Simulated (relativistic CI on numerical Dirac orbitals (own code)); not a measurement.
**Electric-dipole lines of Ra30+**

Calculated at this level of theory: Dirac-Coulomb-Breit CI, separate exchange-only KLI orbitals for each configuration, model QED, unscaled Slater integrals (own radial code, finite nucleus).

CI space (outside the closed core [Ar] 3d10): 4s²4p⁶4d¹⁰4f¹², 4s²4p⁶4d¹⁰4f¹¹5s, 4s²4p⁶4d⁹4f¹³, 4s²4p⁶4d¹⁰4f¹⁰5s², 4s²4p⁶4d¹⁰4f¹¹5p, 4s²4p⁶4d¹⁰4f¹⁰5s5p, 4s²4p⁶4d⁸4f¹⁴, 4s²4p⁶4d¹⁰4f¹⁰5p², 4s²4p⁶4d¹⁰4f¹¹5d, 4s²4p⁶4d¹⁰4f¹⁰5s5d, 4s²4p⁵4d¹⁰4f¹³, 4s²4p⁶4d⁹4f¹¹5s², 4s²4p⁶4d⁹4f¹²5s, 4s²4p⁶4d¹⁰4f¹¹5f, 4s²4p⁶4d¹⁰4f¹¹6s, 4s4p⁶4d¹⁰4f¹³, 4s²4p⁶4d⁹4f¹²5p, 4s²4p⁴4d¹⁰4f¹⁴, 4s²4p⁶4d⁸4f¹³5s, 4s²4p⁶4d¹⁰4f¹¹6p, 4s²4p⁶4d¹⁰4f¹¹5g, 4s²4p⁶4d¹⁰4f¹¹6d, 4s²4p⁵4d⁹4f¹⁴, 4s²4p⁶4d¹⁰4f¹¹7s, 4s²4p⁶4d⁸4f¹³5d, 4s²4p⁵4d¹⁰4f¹²5s, 4p⁶4d¹⁰4f¹⁴, 4s4p⁶4d⁹4f¹⁴, 4s4p⁶4d¹⁰4f¹²5s, 4s²4p⁴4d¹⁰4f¹³5s, 4s4p⁵4d¹⁰4f¹⁴, 4s4p⁵4d¹⁰4f¹³5s, 4s4p⁶4d¹⁰4f¹²6s. Levels of other configurations are missing.

```tsv
λ vac (nm)	Lower	Upper	A (s⁻¹)	E lower (cm⁻¹)	E upper (cm⁻¹)
9.9828	4s²4p⁶4d¹⁰4f¹¹5s ³L°9 [53]	4s²4p⁶4d¹⁰4f¹¹5p ³L9 [267]	1.85e+11	1247197	2248921
10.059	4s²4p⁶4d¹⁰4f¹¹5s ³H°6 [18]	4s²4p⁶4d¹⁰4f¹¹5p ³H6 [190]	1.16e+11	1130355	2124474
10.062	4s²4p⁶4d¹⁰4f¹¹5s ³K°8 [35]	4s²4p⁶4d¹⁰4f¹¹5p ³K8 [225]	1.53e+11	1203626	2197488
10.092	4s²4p⁶4d¹⁰4f¹¹5s ⁵I°8 [14]	4s²4p⁶4d¹⁰4f¹¹5p ⁵I8 [179]	1.65e+11	1085290	2076222
10.122	4s²4p⁶4d¹⁰4f¹¹5s ³H°6 [18]	4s²4p⁶4d¹⁰4f¹¹5p ³I7 [187]	2.45e+11	1130355	2118308
10.124	4s²4p⁶4d¹⁰4f¹¹5s ³P°2 [20]	4s²4p⁶4d¹⁰4f¹¹5p ³D3 [191]	2.41e+11	1141275	2129071
10.126	4s²4p⁶4d¹⁰4f¹¹5s ⁵G°5 [38]	4s²4p⁶4d¹⁰4f¹¹5p ⁵H6 [226]	2.33e+11	1210197	2197757
10.147	4s²4p⁶4d¹⁰4f¹¹5s ⁵I°7 [22]	4s²4p⁶4d¹⁰4f¹¹5p ⁵I7 [195]	1.61e+11	1153769	2139237
10.158	4s²4p⁶4d¹⁰4f¹¹5s ³H°5 [19]	4s²4p⁶4d¹⁰4f¹¹5p ³G4 [189]	2.05e+11	1138653	2123135
10.158	4s²4p⁶4d¹⁰4f¹¹5s ³G°4 [17]	4s²4p⁶4d¹⁰4f¹¹5p ¹F3 [185]	2.38e+11	1129687	2114135
10.179	4s²4p⁶4d¹⁰4f¹¹5s ⁵G°6 [29]	4s²4p⁶4d¹⁰4f¹¹5p ⁵H7 [208]	2.44e+11	1190030	2172468
10.184	4s²4p⁶4d¹⁰4f¹¹5s ³G°5 [16]	4s²4p⁶4d¹⁰4f¹¹5p ³H6 [183]	1.99e+11	1121360	2103325
10.197	4s²4p⁶4d¹⁰4f¹¹5s ⁵I°6 [23]	4s²4p⁶4d¹⁰4f¹¹5p ³H5 [196]	2.05e+11	1158637	2139279
10.200	4s²4p⁶4d¹⁰4f¹¹5s ³G°4 [17]	4s²4p⁶4d¹⁰4f¹¹5p ³F4 [184]	1.57e+11	1129687	2110049
10.205	4s²4p⁶4d¹⁰4f¹¹5s ⁵I°8 [14]	4s²4p⁶4d¹⁰4f¹¹5p ⁵K9 [178]	2.64e+11	1085290	2065170
10.206	4s²4p⁶4d¹⁰4f¹¹5s ⁵F°5 [27]	4s²4p⁶4d¹⁰4f¹¹5p ⁵G6 [203]	2.12e+11	1183278	2163067
10.210	4s²4p⁶4d¹⁰4f¹¹5s ³G°5 [16]	4s²4p⁶4d¹⁰4f¹¹5p ³G5 [182]	1.27e+11	1121360	2100809
10.224	4s²4p⁶4d¹⁰4f¹¹5s ⁵I°6 [23]	4s²4p⁶4d¹⁰4f¹¹5p ³I6 [194]	1.65e+11	1158637	2136771
10.224	4s²4p⁶4d¹⁰4f¹¹5s ³D°3 [24]	4s²4p⁶4d¹⁰4f¹¹5p ³F4 [197]	2.15e+11	1173164	2151296
10.230	4s²4p⁶4d¹⁰4f¹¹5s ⁵I°7 [22]	4s²4p⁶4d¹⁰4f¹¹5p ⁵K8 [192]	2.56e+11	1153769	2131249
10.231	4s²4p⁶4d¹⁰4f¹¹5s ³H°5 [19]	4s²4p⁶4d¹⁰4f¹¹5p ³G5 [186]	1.40e+11	1138653	2116103
10.237	4s²4p⁶4d¹⁰4f¹¹5s ³I°7 [15]	4s²4p⁶4d¹⁰4f¹¹5p ³H6 [181]	2.35e+11	1101227	2078078
10.243	4s²4p⁶4d¹⁰4f¹¹5s ³I°7 [15]	4s²4p⁶4d¹⁰4f¹¹5p ³I7 [180]	1.71e+11	1101227	2077456
10.256	4s²4p⁶4d¹⁰4f¹¹5s ³I°7 [15]	4s²4p⁶4d¹⁰4f¹¹5p ⁵I8 [179]	9.63e+10	1101227	2076222
10.260	4s²4p⁶4d¹⁰4f¹¹5s ³I°7 [45]	4s²4p⁶4d¹⁰4f¹¹5p ³K8 [233]	1.97e+11	1234438	2209064
10.272	4s²4p⁶4d¹⁰4f¹¹5s ³K°8 [35]	4s²4p⁶4d¹⁰4f¹¹5p ³L9 [212]	2.58e+11	1203626	2177173
10.339	4s²4p⁶4d¹⁰4f¹¹5s ³L°9 [53]	4s²4p⁶4d¹⁰4f¹¹5p ³M10 [237]	2.55e+11	1247197	2214398
10.354	4s²4p⁶4d¹⁰4f¹¹5s ¹L°8 [75]	4s²4p⁶4d¹⁰4f¹¹5p ³M9 [289]	2.52e+11	1314211	2280062
19.906	4s²4p⁶4d¹⁰4f¹¹5s ⁵I°8 [14]	4s²4p⁶4d¹⁰4f¹¹5p ⁵H7 [96]	2.46e+10	1085290	1587641
20.137	4s²4p⁶4d¹⁰4f¹¹5s ³I°7 [15]	4s²4p⁶4d¹⁰4f¹¹5p ³K8 [97]	2.03e+10	1101227	1597814
```

Terms are leading LS components. Brackets give the number of a level in order of energy, since labels repeat. The list gives strong lines, with weight on those to low levels, without lines whose two gauges differ by over a factor of 2.5, among the lowest 400 of 9956 levels, so that lines to higher ones, which can be the strongest, are missing. Levels whose partners in the same complex of configurations lie outside the list can be far off, and so can their lines. Rates are taken at the computed energies, electric ones in the length gauge.

At this charge energies of transitions that change n are usually good to better than 1 %, and those within a shell (Δn = 0) to a few per cent. Terms inside the open d or f shell come out 10 to 20 % too wide with unscaled integrals.

(1) From the table, what is the radiative lifetime of 4s²4p⁶4d¹⁰4f¹¹5p ⁵I8?

Answers

(1) The listed rates from this level add up to about 2.61e+11 s⁻¹, 99 % of its decay; with all channels τ = 3.80e-12 s.

LS names give the leading component of a level, which can be under half, so a name can repeat, a term be missing and a line seem to break the LS rules.

The run behind this needed 16 s on one thread (processor not recorded).
